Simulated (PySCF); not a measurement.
Species: WCl2O2(bpy), C10H8Cl2N2O2W (singlet state).
Geometry (PBE0-D3(BJ)/def2-SVP, Å), atoms numbered from 1 in this order:
```xyz
25
C10H8Cl2N2O2W angstrom
W     -1.849   -1.806   -0.044
Cl    -1.479   -1.445    2.258
Cl    -1.421   -1.388   -2.327
O     -3.535   -1.525   -0.062
O     -1.607   -3.498   -0.061
N      0.484   -1.378   -0.009
C      1.337   -2.402   -0.009
C      2.715   -2.212    0.009
C      3.204   -0.910    0.026
C      2.307    0.153    0.027
C      0.937   -0.116    0.009
C     -0.098    0.941    0.008
C      0.199    2.305    0.024
C     -0.844    3.226    0.021
C     -2.156    2.765    0.005
C     -2.374    1.391   -0.011
N     -1.369    0.516   -0.009
H      0.883   -3.396   -0.023
H      3.383   -3.074    0.009
H      4.279   -0.718    0.040
H      2.674    1.179    0.041
H      1.232    2.651    0.037
H     -0.629    4.297    0.033
H     -3.004    3.451    0.003
H     -3.378    0.958   -0.024
```

NICS is the negative of the GIAO shielding at a point without a nucleus: at the ring centre (0) and 1 Å above and below it (1); zz is the component along the ring normal. Level: GIAO PBE0/pcSseg-1 (def2-TZVP on W) (PySCF, non-relativistic apart from core potentials, gas phase) on the PBE0-D3(BJ)/def2-SVP geometry, one conformer. Atoms past krypton carry core potentials. Spin–orbit coupling is left out although an atom past zinc is present.

Ring bond lengths (Å), with Mayer bond orders in brackets: N6–C7 1.332 (1.40), C7–C8 1.391 (1.41), C8–C9 1.391 (1.41), C9–C10 1.391 (1.44), C10–C11 1.396 (1.37), C11–N6 1.341 (1.25); C12–C13 1.396 (1.37), C13–C14 1.391 (1.44), C14–C15 1.391 (1.41), C15–C16 1.391 (1.41), C16–N17 1.332 (1.40), N17–C12 1.341 (1.24).

Give the NICS values of each ring in ppm.

```tsv
ring	type	NICS(0)	NICS(1), two faces	NICS(1)zz, two faces	rms pucker (Å)	centre to ring atoms, mean (Å)
N6–C7–C8–C9–C10–C11	6-membered ring with N	-6.7	-10.0 / -10.0	-24.6 / -24.6	0.00	1.37
C12–C13–C14–C15–C16–N17	6-membered ring with N	-6.7	-10.0 / -10.0	-24.6 / -24.6	0.00	1.37
```

What can be read from them?

- N6–C7–C8–C9–C10–C11: mean NICS(1)zz -24.6 ppm, shielded.
- C12–C13–C14–C15–C16–N17: mean NICS(1)zz -24.6 ppm, shielded.

How do the values depend on the level or the medium?

```csv
level,"NICS(0), N6–C7–C8–C9–C10–C11","mean NICS(1)zz, N6–C7–C8–C9–C10–C11","NICS(0), C12–C13–C14–C15–C16–N17","mean NICS(1)zz, C12–C13–C14–C15–C16–N17"
"PBE0/pcSseg-1 (def2-TZVP on W), gas",-6.7,-24.6,-6.7,-24.6
"wB97X-D/pcSseg-1 (def2-TZVP on W), gas",-6.8,-25.2,-6.8,-25.2
```

The geometry is the same throughout.

Wall times with 25 atoms in the input: wB97X-D/pcSseg-1 W:def2-TZVP NMR shielding, 3.6 min; PBE0/pcSseg-1 W:def2-TZVP NMR shielding, 4 min. They ran on 2 threads of Intel Xeon Platinum 8259CL. This isn't a like-for-like benchmark. The hosts were shared, so the times are rough.
